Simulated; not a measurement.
C10H28Si11, a nanocrystal cut from wurtzite SiC (hydrogen-capped), relaxed as a singlet with RKS PBE-D4/def2-SVP, starting from the GFN2-xTB geometry. Force threshold 0.03 eV/Å.

Single mean-field runs in def2-SVP are fitted with def2-universal-jkfit.

Start:

```
atom    x (Å)    y (Å)    z (Å)
 Si1   2.3470  -2.1174   2.1032
  C2   2.2720  -1.5536   0.2933
 Si3  -0.9297  -3.0187  -0.7423
  C4  -0.9247  -2.4569  -2.5571
 Si5  -0.7684  -2.0512   2.2085
  C6   0.8329  -1.3941   2.9857
  C7  -0.8374  -1.4934   0.3880
 Si8   0.7359  -0.4666  -0.0296
 Si9  -0.8779  -0.5648  -2.7178
 C10   0.6838   0.0929  -1.8661
Si11   0.8782   0.5018   2.9411
 C12   0.8192   1.0710   1.1244
Si13   2.3726   2.0907   0.7244
Si14   0.7719   1.9831  -1.9868
 C15   2.3418   2.5908  -1.1080
Si16  -2.3650  -0.3986   0.0396
 C17  -2.3582   0.1789  -1.7857
 C18  -2.2624   1.1277   1.1626
Si19  -0.7150   2.1550   0.7712
Si20  -2.3270   2.0662  -1.9527
 C21  -0.7543   2.6559  -1.0761
 H22   2.3414  -3.5908   2.1913
 H23   3.5918  -1.6519   2.7448
 H24   2.2535  -2.4204  -0.3625
 H25   3.1721  -0.9993   0.0403
 H26   0.1969  -3.9422  -0.5021
 H27  -2.1638  -3.7770  -0.4606
 H28  -0.0719  -2.8856  -3.0768
 H29  -1.8061  -2.8446  -3.0608
 H30  -0.7942  -3.5240   2.3265
 H31  -1.9340  -1.5779   2.9848
 H32   0.8593  -1.7105   4.0281
 H33  -0.9022  -0.1847  -4.1528
 H34   1.5531  -0.3258  -2.3719
 H35   2.1041   0.9732   3.6184
 H36  -0.2390   1.0495   3.7369
 H37   3.6074   1.3355   1.0149
 H38   2.4091   3.3005   1.5684
 H39   0.7915   2.4250  -3.4034
 H40   3.2177   2.1967  -1.6164
 H41   2.4108   3.6720  -1.1923
 H42  -3.6155  -1.1551   0.3137
 H43  -3.2715  -0.1828  -2.2566
 H44  -2.2423   0.8170   2.2026
 H45  -3.1519   1.7386   1.0380
 H46  -0.6871   3.3802   1.6155
 H47  -2.2969   2.4545  -3.3770
 H48  -3.5382   2.6878  -1.3802
 H49  -0.7293   3.7434  -1.1305
```

(1) Estimate the energy that the relaxation releases and the steps that it takes.

(2) Does the start keep its bonding and symmetry?

(3) Predict the relaxed structure.

Results:

(1) 6.7 kcal/mol, in 4 steps; 22 s on 2 threads of AMD EPYC 7R13 on a shared host and a share (18 GiB) of an NVIDIA H100 80GB HBM3. No frequencies were taken in this run, so the end may be a saddle point.

(2) By distances, no bond broke or formed. The bond that changes most is Si11–H36, from 1.48 to 1.51 Å (atoms count from 1). Point group Cs at the start, Cs at the end, both within 0.05 Å.

(3) 
```xyz
49

Si    2.343   -2.115    2.096
C     2.273   -1.549    0.279
Si   -0.935   -3.012   -0.744
C    -0.908   -2.469   -2.568
Si   -0.765   -2.045    2.198
C     0.829   -1.397    3.000
C    -0.824   -1.481    0.381
Si    0.747   -0.472   -0.037
Si   -0.880   -0.580   -2.705
C     0.682    0.094   -1.864
Si    0.879    0.500    2.929
C     0.817    1.058    1.109
Si    2.366    2.094    0.722
Si    0.779    1.985   -1.969
C     2.362    2.586   -1.117
Si   -2.358   -0.392    0.051
C    -2.365    0.165   -1.784
C    -2.271    1.133    1.170
Si   -0.719    2.144    0.778
Si   -2.321    2.056   -1.935
C    -0.748    2.666   -1.066
H     2.318   -3.620    2.184
H     3.606   -1.622    2.756
H     2.244   -2.433   -0.393
H     3.187   -0.973    0.025
H     0.214   -3.947   -0.452
H    -2.211   -3.753   -0.433
H    -0.013   -2.884   -3.079
H    -1.798   -2.869   -3.099
H    -0.797   -3.553    2.270
H    -1.970   -1.543    2.958
H     0.852   -1.717    4.066
H    -0.911   -0.164   -4.156
H     1.570   -0.332   -2.383
H     2.147    1.003    3.578
H    -0.276    1.080    3.710
H     3.607    1.304    1.055
H     2.361    3.322    1.596
H     0.766    2.429   -3.412
H     3.241    2.147   -1.634
H     2.445    3.689   -1.217
H    -3.602   -1.201    0.328
H    -3.297   -0.207   -2.265
H    -2.263    0.822    2.236
H    -3.176    1.760    1.022
H    -0.642    3.379    1.642
H    -2.307    2.464   -3.388
H    -3.552    2.674   -1.316
H    -0.722    3.777   -1.122
```
Bond lengths: 28 × C–Si 1.89 to 1.92 Å; 16 × H–Si 1.51 Å; 12 × C–H 1.11 Å.
